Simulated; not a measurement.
Results of a calculation; reference values are marked as such.
All-electron atom: Mc I in [Rn] 5f14 6d10 7s2 7p3 (a chosen configuration; the ground configuration is not known). Level of theory: scalar-relativistic Kohn-Sham, PBEsol, spin-polarised, spherical densities, point nucleus; open shells are filled with parallel spins first (spin-orbit coupling, left out, can overturn this in heavy ions) (a radial shooting solver on a logarithmic mesh with Libxc functionals).

Local quantities along the radius. ELF = 1/(1 + alpha^2) is the electron localisation function; alpha = (tau - tau_W)/tau_unif compares the Pauli kinetic energy density with that of the uniform gas (summed over spins); 4 pi r^2 rho is in e/bohr. tau is taken from the large components.

r (bohr)    ELF    alpha  4 pi r^2 rho
0.001141  1.000  0.01902         95.52
0.001583  0.999  0.02782         122.2
0.00218   0.998  0.04316         149.2
0.003003  0.995  0.07312         172.6
0.004135  0.981   0.1383         185.8
0.005695  0.920   0.2951         183.4
0.007842  0.688   0.6727         167.0
0.01089   0.374    1.293         151.9
0.01499   0.372    1.298         164.3
0.02065   0.632   0.7638         209.3
0.02843   0.759   0.5629         243.6
0.03916   0.583   0.8456         220.0
0.05392   0.347    1.372         192.0
0.07485   0.605   0.8085         231.8
0.1031    0.644   0.7437         226.5
0.142     0.343    1.385         168.3
0.1955    0.635   0.7580         190.2
0.2692    0.589   0.8352         140.5
0.3708    0.321    1.455         79.60
0.5106    0.649   0.7362         80.39
0.7088    0.477    1.048         48.63
0.9761    0.493    1.014         27.53
1.344     0.559   0.8876         15.80
1.851     0.479    1.043         7.230
2.549     0.498    1.004         2.903
3.511     0.615   0.7912         1.113
4.873     0.483    1.034        0.3019
6.711     0.119    2.726       0.04394
9.242     0.005    14.27      0.002599

On this mesh the ELF has minima near r = 0.013, 0.054, 0.14, 0.37, 0.83, 2.2 bohr, which separate the shells, and maxima near 0.028 (0.76), 0.088 (0.69), 0.23 (0.70), 0.51 (0.65), 1.3 (0.56), 3.5 (0.61).

Run time: the calculation behind this took 0.57 s of wall time on one thread of Arm Neoverse N1. The host was shared, so the time is rough.
